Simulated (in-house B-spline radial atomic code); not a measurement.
Whole-atom quantities along the 8-electron series, configuration 1s2 2s2 2p1/2(2) 2p3/2(2). Breit and QED terms are first order and not part of the total energy; the density at the nucleus is averaged over the nuclear charge. Computed with an all-electron radial atomic-structure program (B-spline basis): Dirac-Hartree-Fock, jj configuration that fills j = l - 1/2 first, finite nuclei.

For ions that NIST doesn't list, the configuration is carried over from the isoelectronic series.

| ion | Z | E/Z² (Eh) | Σ<r²> (bohr²) | n(0)/Z³ (bohr⁻³) | Lamb diamagnetic shielding (ppm) | repulsion over attraction | Breit energy (eV) | vacuum polarisation (eV) |
| --- | --- | --- | --- | --- | --- | --- | --- | --- |
| Cm88+ | 96 | -1.9564 | 0.017857 | 8.1395 | 8025.92 | 0.015037 | 734.71 | -267.7 |
| Bk89+ | 97 | -1.9648 | 0.017338 | 8.5702 | 8186.05 | 0.014834 | 762.71 | -285 |
| Cf90+ | 98 | -1.9733 | 0.016836 | 9.001 | 8350.26 | 0.014634 | 791.61 | -303.34 |
| Es91+ | 99 | -1.9821 | 0.016349 | 9.4814 | 8519.31 | 0.014437 | 821.5 | -322.98 |
| Fm92+ | 100 | -1.9911 | 0.015878 | 9.9611 | 8692.83 | 0.014243 | 852.37 | -343.82 |
| Md93+ | 101 | ? | ? | ? | ? | ? | ? | ? |
| No94+ | 102 | -2.0098 | 0.014976 | 11.086 | 9056.25 | 0.01386 | 917.35 | -390.09 |
| Lr95+ | 103 | -2.0195 | 0.014546 | 11.647 | 9245.6 | 0.013673 | 951.46 | -415.36 |
| Rf96+ | 104 | -2.0294 | 0.014128 | 12.306 | 9441.69 | 0.013487 | 986.81 | -442.65 |
| Db97+ | 105 | -2.0397 | 0.013722 | 13.011 | 9644.15 | 0.013304 | 1023.4 | -471.85 |
| Sg98+ | 106 | ? | ? | ? | ? | ? | ? | ? |
| Bh99+ | 107 | -2.061 | 0.012945 | 14.572 | 10069.7 | 0.012942 | 1100.5 | -536.59 |
| Hs100+ | 108 | -2.0722 | 0.012572 | 15.467 | 10294.1 | 0.012763 | 1141.18 | -572.63 |
| Mt101+ | 109 | -2.0835 | 0.012211 | 16.289 | 10524.4 | 0.012588 | 1183.17 | -610.51 |
| Ds102+ | 110 | -2.0953 | 0.011859 | 17.212 | 10763.8 | 0.012413 | 1226.75 | -651.35 |
| Rg103+ | 111 | -2.1074 | 0.011517 | 18.287 | 11013.4 | 0.01224 | 1272.06 | -695.69 |
| Cn104+ | 112 | -2.1199 | 0.011184 | 19.385 | 11271.7 | 0.012068 | 1319 | -742.98 |
| Fl106+ | 114 | ? | ? | ? | ? | ? | ? | ? |
| Mc107+ | 115 | -2.1597 | 0.010238 | 23.276 | 12111.5 | 0.01156 | 1471.1 | -907.75 |
| Lv108+ | 116 | -2.1738 | 0.0099397 | 24.739 | 12414.5 | 0.011394 | 1525.82 | -971.01 |
| Ts109+ | 117 | -2.1885 | 0.0096486 | 26.367 | 12731.4 | 0.011229 | 1582.83 | -1039.57 |
| Og110+ | 118 | -2.2036 | 0.0093651 | 28.122 | 13062.4 | 0.011064 | 1642.21 | -1113.51 |

(1) Fill in the row of Md93+.

(2) Fill in the row of Sg98+.

(3) Fill in the row of Fl106+.

(4) With what power of Z does the column «Breit energy (eV)» change over this range?

## Answers

(1) E/Z² (Eh): -2.0003; Σ<r²> (bohr²): 0.01542; n(0)/Z³ (bohr⁻³): 10.505; Lamb diamagnetic shielding (ppm): 8871.84; repulsion over attraction: 0.01405; Breit energy (eV): 884.32; vacuum polarisation (eV): -366.19.

(2) E/Z² (Eh): -2.0502; Σ<r²> (bohr²): 0.013328; n(0)/Z³ (bohr⁻³): 13.765; Lamb diamagnetic shielding (ppm): 9853.36; repulsion over attraction: 0.013122; Breit energy (eV): 1061.28; vacuum polarisation (eV): -503.11.

(3) E/Z² (Eh): -2.146; Σ<r²> (bohr²): 0.010545; n(0)/Z³ (bohr⁻³): 21.847; Lamb diamagnetic shielding (ppm): 11819.7; repulsion over attraction: 0.011729; Breit energy (eV): 1418.39; vacuum polarisation (eV): -848.51.

(4) A fit of the logarithm of its size against log Z from Z = 96 to 118 has slope 3.89.

Run times: 22 timed runs behind this needed 0.11 to 0.28 s of wall time each (median 0.17 s), on one thread (processor not recorded).
